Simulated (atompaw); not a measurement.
Pt: PAW (atompaw) pseudisation with PBE, scalar-relativistic reference atom.

* Element: platinum
* Generator: atompaw 4.2.0.5
* Type: PAW
* Functional: PBE
* Relativity: scalar-relativistic
* Frozen core: [Xe] 4f14
* Valence charge: 10
* Reference configuration: 5d9 6s1 6p0
* Partial waves: 6s (bound): rc 2.95 bohr; 6s channel at -0.05 Ry: rc 2.95 bohr; 6p (bound, empty): rc 2.95 bohr; 6p channel at 0.55 Ry: rc 2.95 bohr; 5d (bound): rc 2.95 bohr; 5d channel at 0.1 Ry: rc 2.95 bohr
* Local potential: bessel scheme, radius 2.55 bohr
* Core correction: smooth core density matched at 1.65 bohr
* Augmentation charge: besselshape compensation charge, radius 2.50 bohr; PAW radius 2.95 bohr; waves and projectors: custom polynom2 7 10 vanderbiltortho

All-electron outer shells of the reference configuration (PBE, scalar-relativistic, ld1.x):

| shell | level (eV) | outermost node (bohr) | outermost maximum (bohr) |
| --- | --- | --- | --- |
| 4f | -70.08 | – | 0.38 |
| 5p | -56.02 | 0.53 | 0.98 |
| 5d | -6.14 | 0.57 | 1.26 |
| 6s | -5.66 | 1.14 | 2.38 |
| 6p | -0.84 | 1.36 | 3.69 |

Calculated quality:

```json
{"Cutoffs needed": "25 Ry and 50 Ry (the cutoffs (Ry, on a coarse ladder) from which the occupation-weighted sum of valence levels, in a spherical-Bessel basis at the reference potential, stays within 10 and 1 mRy of its value at 400 Ry)", "Ghost test": "no extra level below or beside the all-electron valence levels (s, p, d, f tested) (spherical-Bessel basis up to 400 Ry, 20 bohr box)", "Lowest eigenvalue of the overlap operator": "0.91 (s channel)", "Overlap eigenvalues printed by atompaw (projector basis)": "0.273, 0.809, 5.93, 442, 1.63e+03, 2.67e+03", "Share of each valence orbital outside the PAW sphere": "6s 43 %, 6p 84 %, 5d 7 %"}
```

Generation and tests took about 7 s on one core of a shared server CPU.
